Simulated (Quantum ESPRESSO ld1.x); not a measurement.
Values are calculated unless marked as measured or tabulated.
Problem. The aim is neutral thorium in [Rn] 6d2 7s2. What will ld1.x (Quantum ESPRESSO 7.5) do with this input?

```
 &input
    zed=90.0,
    iswitch=1,
    rel=2,
    lsd=1,
    dft='PZ',
    config='[Rn] 6d2 7s2',
    prefix='ld1',
    max_out_wfc=37,
    file_charge='ld1.rho',
 /
```

Solution. Refused. The program stops in ld1_readin with "local spin density and spin-orbit not allowed": spin polarisation goes with rel = 0 or 1 alone.

Output (excerpt):

```
     Program LD1 v.7.5 starts

 %%%%%%%%%%%%%%%%%%%%%%%%%%%%%%%%%%%%%%%%%%%%%%%%%%%%%%%%%%%%%%%%%%%%%%%%%%%%%%
     Error in routine ld1_readin (1):
     local spin density and spin-orbit not allowed
 %%%%%%%%%%%%%%%%%%%%%%%%%%%%%%%%%%%%%%%%%%%%%%%%%%%%%%%%%%%%%%%%%%%%%%%%%%%%%%

     stopping ...
```

Run on one thread of a shared host, so times are rough (Intel(R) Xeon(R) Processor @ 2.60GHz): 0.52 s of CPU time, 0.56 s wall.
